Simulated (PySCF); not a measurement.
Compound: AlMe2(amdMe), C6H15AlN2.
SMILES: `CC1[N](C)[Al]([CH3])([CH3])<-[N]=1C`

The closed-shell ground state was solved at several levels (PySCF, density fitting, gas phase, non-relativistic). Geometry: PBE0-D3(BJ)/def2-SVP, one conformer, isolated molecule.

```json
{"level": "PBE/pcSseg-1 (pcSseg-2 on Al)", "basis functions": "254", "total energy (Eh)": "-589.0512", "HOMO (eV)": "-4.95", "LUMO (eV)": "-0.78", "gap (eV)": "4.17", "dipole (D)": "3.72"}
{"level": "CAM-B3LYP/def2-SVPD", "basis functions": "304", "total energy (Eh)": "-589.1783", "HOMO (eV)": "-7.53", "LUMO (eV)": "0.69", "gap (eV)": "8.22", "dipole (D)": "3.97"}
{"level": "B3LYP/pcSseg-1 (pcSseg-2 on Al)", "basis functions": "254", "total energy (Eh)": "-589.6866", "HOMO (eV)": "-5.95", "LUMO (eV)": "-0.08", "gap (eV)": "5.87", "dipole (D)": "3.95"}
```

**Question.** What might PBE0/pcSseg-1 (pcSseg-2 on Al) (254 basis functions) give for the same quantities?

**Answer.** Total energy -589.1169 Eh, HOMO -6.16 eV, LUMO 0.16 eV, gap 6.32 eV, dipole 3.97 D.

**Question.** Over all these levels, which gives the widest orbital gap and which the narrowest?

**Answer.** CAM-B3LYP/def2-SVPD (range-separated hybrid) has the widest, 8.22 eV, and PBE/pcSseg-1 (pcSseg-2 on Al) (GGA) the narrowest, 4.17 eV. Functional and basis both differ between the two, so the spread mixes both effects.

**Question.** In the pcSseg-1 (pcSseg-2 on Al) basis, how does the gap go with the fixed share of exact exchange?

**Answer.** PBE (0 %) 4.17 eV; B3LYP (20 %) 5.87 eV; PBE0 (25 %) 6.32 eV. Each rise in the share widens the gap here.

**Question.** How far do the dipole and the HOMO energy spread over the levels?

**Answer.** The dipole runs from 3.72 to 3.97 D (mean 3.90 D) and the HOMO from -7.53 to -4.95 eV.

Wall-clock times with 24 atoms in the input: B3LYP/pcSseg-1 Al:pcSseg-2 NMR shielding, 29 s; PBE/pcSseg-1 Al:pcSseg-2 NMR shielding, 38 s; PBE0/pcSseg-1 Al:pcSseg-2 NMR shielding, 42 s; TDDFT CAM-B3LYP/def2-SVPD, 89 s. They ran on 2 threads of Intel Xeon Platinum 8488C. The times give a sense of scale, and aren't a controlled comparison. The hosts were shared with other jobs, which can slow a run.
